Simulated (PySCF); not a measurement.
Substituent chemical shifts

Parent skeleton `[CH3:1][C:2]([CH3:3])([CH2:4][SH:5])[SiH2:6][F:7]`; one hydrogen on atom 6 is replaced by X. Hydrogens on one atom are averaged.

PySCF 2.14.0 with density-fitted response routines calculation with GIAO PBE0/pcSseg-1 shieldings and coordinates at the GFN2-xTB level; no solvent model, fast rotation and ring inversion assumed for equivalent nuclei, no relativistic terms, a single conformation.

δ = σ(ref) − σ, references computed at the same level: TMS for ¹³C and ²⁹Si and ¹H; ³³S against CS2; ¹⁹F against CFCl3.

Parent (X = H): C1 25.1, C2 31.8, C3 25.1, C4 40.8, S5 -116.8, Si6 9.2, F7 -237.2, H(C1) 1.23, H(C3) 1.23 ppm. Effects are Δδ = δ(X) − δ(H), positive for deshielding.

Known members:
```
       X    C1    C2    C3    C4     S5    Si6     F7  H(C1)  H(C3)
propynyl  +0.6  +0.7  -1.8  +0.9   -3.0  -21.1  +26.9  -0.16  +0.09
      SH  -5.4  -3.0  -6.4  -1.1  -37.9  +19.6  +53.6  +0.12  -0.48
    CH2F  +0.6  +2.9  -1.1  -1.3   -0.4   -0.4   +7.8  -0.10  +0.10
    CHF2  -3.6  -3.4  -7.4  -2.4  -45.0   +4.7  +20.8  -0.16  -0.04
    SCH3  -2.2  +3.7  +0.4  -2.5   +2.6  +13.4  +35.8  +0.06  -0.14
```

Four more derivatives gave (Δδ, ppm):
```json
{"compound": "1", "C1": "-4.2", "C2": "-3.5", "C3": "-5.4", "C4": "-2.1", "S5": "-51.1", "Si6": "-17.8", "F7": "+31.8", "H(C1)": "-0.21", "H(C3)": "+0.11"}
{"compound": "2", "C1": "-1.1", "C2": "+1.0", "C3": "-1.1", "C4": "+0.3", "S5": "+15.5", "Si6": "-13.1", "F7": "+79.2", "H(C1)": "-0.10", "H(C3)": "-0.10"}
{"compound": "3", "C1": "-5.4", "C2": "-3.5", "C3": "-4.8", "C4": "-1.8", "S5": "-45.2", "Si6": "+17.0", "F7": "+53.7", "H(C1)": "-0.38", "H(C3)": "+0.01"}
{"compound": "4", "C1": "-5.7", "C2": "-4.9", "C3": "-3.4", "C4": "-1.4", "S5": "-52.2", "Si6": "+3.0", "F7": "+13.1", "H(C1)": "-0.25", "H(C3)": "-0.17"}
```

Their substituents are F, SSiH3, ethynyl, vinyl. Which is which?

Results:

1: X = ethynyl (C#C[Si@H](F)C(C)(C)CS); 2: X = F (CC(C)(CS)[SiH](F)F); 3: X = SSiH3 (CC(C)(CS)[Si@@H](F)S[SiH3]); 4: X = vinyl (C=C[Si@@H](F)C(C)(C)CS).

Unscaled 19F shifts against computed CFCl3 carry errors that often reach 10 to 50 ppm.

Time and hardware: 10 timed runs behind this (PBE0/pcSseg-1 NMR shielding; inputs of 18 to 23 atoms) took 47 s to 2.5 min of wall time each (median 1.7 min), on one thread of Arm Neoverse N1. The hosts were shared with other jobs.
